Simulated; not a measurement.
The polonium ion Po2+, configuration [Hg] 6p2. Calculated with a radial shooting solver on a logarithmic mesh with Libxc functionals: scalar-relativistic Kohn-Sham, PBE, spin-polarised, spherical densities, finite nucleus; open shells are filled with parallel spins first (spin-orbit coupling, left out, can overturn this in heavy ions); Fermi nuclear charge, rms radius 5.5628 fm.

Normalised radial functions P(r) = r R(r), r in bohr:

r            6s up
0.0007019   0.0315
0.0009665   0.0395
0.001331    0.0491
0.001833    0.0600
0.002524    0.0718
0.003449    0.0830
0.004749    0.0919
0.00654     0.0945
0.009007    0.0856
0.0124      0.0587
0.01708     0.0098
0.02352    -0.0574
0.03239    -0.1223
0.04461    -0.1430
0.06143    -0.0744
0.0846      0.0785
0.1156      0.1997
0.1592      0.1264
0.2192     -0.1452
0.3019     -0.2869
0.4157     -0.0107
0.5725      0.3891
0.7884      0.3196
1.086      -0.2608
1.495      -0.7690
2.059      -0.7899
2.813      -0.4656
3.874      -0.1514
5.335      -0.0246
7.346      -0.0016
10.12      0.0000
13.93      0.0000

6s up: eigenvalue -34.558 eV, 5 radial nodes at r = 0.0180, 0.0727, 0.187, 0.419, 0.956 bohr, <r> = 1.98 bohr, 90 % of the charge inside 2.84 bohr.

The calculation behind this took 0.3 s on one thread (processor not recorded).
